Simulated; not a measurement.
Problem. Species: Rn3+. Configuration: [Xe] 4f14 5d8 6s2 6p3 6d2 (not the ground configuration). Method: Dirac Kohn-Sham, PBE, spin-unpolarised, spherical densities, point nucleus; open shells fill j = l - 1/2 first; computed with a radial shooting solver on a logarithmic mesh with Libxc functionals. Some entries of the table are withheld. Estimate them.

orbital,occ.,eigenvalue (eV),<1/r> (bohr^-1),r(max) (bohr)
1s1/2,2,-98506.83,109.5,0.009112
2s1/2,2,-17961.68,27.30,0.05362
2p1/2,2,-17278.47,27.21,0.03889
2p3/2,4,-14526.76,21.08,0.04708
3s1/2,2,-4442.670,9.984,0.1510
3p1/2,2,-4133.893,9.884,(1)
3p3/2,4,-3511.430,8.274,(2)
3d3/2,4,-3012.405,8.176,0.1212
3d5/2,6,-2882.141,7.830,0.1257
4s1/2,2,-1097.398,4.258,0.3379
4p1/2,2,-961.4776,4.146,0.3347
4p3/2,4,-804.9472,3.591,0.3674
4d3/2,4,-585.6296,3.402,0.3569
4d5/2,6,-556.4689,3.281,0.3666
4f5/2,6,(3),2.978,0.3185
4f7/2,8,(4),2.932,0.3229
5s1/2,2,-249.5281,1.834,0.7190
5p1/2,2,-199.9550,1.721,0.7466
5p3/2,4,-166.4412,1.522,0.8185
5d3/2,4,-94.4509,1.291,0.9081
5d5/2,4,-89.6607,1.249,0.9330
6s1/2,2,-58.9399,0.7790,1.564
6p1/2,2,-44.9459,0.6914,1.720
6p3/2,1,-39.0857,0.6190,1.895
6d3/2,2,-22.0841,0.4603,2.453
5f5/2,0,-21.8722,0.7152,1.387
5f7/2,0,-21.4953,0.7023,1.412
6d5/2,0,-21.4651,0.4483,2.519
7s1/2,0,-20.5997,0.3595,3.392

Solution. 
(1) 3p1/2 r(max) (bohr): 0.1403
(2) 3p3/2 r(max) (bohr): 0.1568
(3) 4f5/2 eigenvalue (eV): -270.1653
(4) 4f7/2 eigenvalue (eV): -263.1070

The run behind this needed 0.34 s of wall time on one thread (processor not recorded).
